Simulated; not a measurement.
## Strength of the O–Ga bond: C2H7GaO2 → CH4GaO + CH3O

Species: C2H7GaO2 `C[O][GaH][O]C`, singlet; CH4GaO `C[O][GaH]`, doublet; CH3O `C[O]`, doublet. 

Shapes, held fixed at every level: PBE0-D4/def2-TZVP. Flexible molecules stand in one conformer, not always the lowest. Programs: an electronic-structure code. The zero-point and thermal change to 298 K, harmonic and unscaled (PBE0-D4/def2-TZVP), is -16.9 kJ/mol.

(1) Estimate ΔH(298 K) of this reaction.

Results:

(1) The highest level, CCSD(T)/def2-TZVPP, gives ΔH(298 K) = +391.9 kJ/mol; the levels span +356.2 to +429.7. The column of differences is taken from that level and isn't an error. No measured value is set beside it here. Open shells run unrestricted. Relativity is left out for Ga. Outer-core shells of Ga are correlated in most correlated rows, in sets that cover them unevenly.

```json
{"level": "MP2/def2-SVP", "kind": "perturbation theory", "ΔH(298 K) (kJ/mol)": "+411.7", "less CCSD(T)/def2-TZVPP": "+19.8"}
{"level": "MP2/def2-TZVPP", "kind": "perturbation theory", "ΔH(298 K) (kJ/mol)": "+429.7", "less CCSD(T)/def2-TZVPP": "+37.8"}
{"level": "PBE-D4/def2-TZVPP", "kind": "GGA", "ΔH(298 K) (kJ/mol)": "+358.5", "less CCSD(T)/def2-TZVPP": "-33.4"}
{"level": "r2SCAN-D4/def2-TZVPP", "kind": "meta-GGA", "ΔH(298 K) (kJ/mol)": "+356.2", "less CCSD(T)/def2-TZVPP": "-35.7"}
{"level": "PBE0-D4/def2-TZVPP", "kind": "global hybrid", "ΔH(298 K) (kJ/mol)": "+361.3", "less CCSD(T)/def2-TZVPP": "-30.6"}
{"level": "wB97M-V/def2-TZVPP", "kind": "range-separated hybrid", "ΔH(298 K) (kJ/mol)": "+377.1", "less CCSD(T)/def2-TZVPP": "-14.8"}
{"level": "CCSD/def2-SVP", "kind": "coupled cluster or CI", "ΔH(298 K) (kJ/mol)": "+372.6", "less CCSD(T)/def2-TZVPP": "-19.3"}
{"level": "CCSD(T)/def2-TZVPP", "kind": "coupled cluster or CI", "ΔH(298 K) (kJ/mol)": "+391.9", "less CCSD(T)/def2-TZVPP": "0.0"}
```

Timing: 21 timed runs behind this (inputs of 5 to 12 atoms) took 1.2 s to 5.8 min of wall time each (median 6 s), on 2 to 4 threads of Arm Neoverse V2 (where recorded). For example: PBE-D4/def2-TZVPP single point (3 runs), 2 to 2.7 s each; CCSD(T)/def2-SVP single point (3 runs), 1.2 to 14 s each; wB97M-V/def2-TZVPP single point (3 runs), 9 to 14 s each; CCSD(T)/def2-TZVPP single point (3 runs), 9.5 s to 5.8 min each. Each time covers all that its run computed. Some hosts were shared with other jobs. The program was a development build.
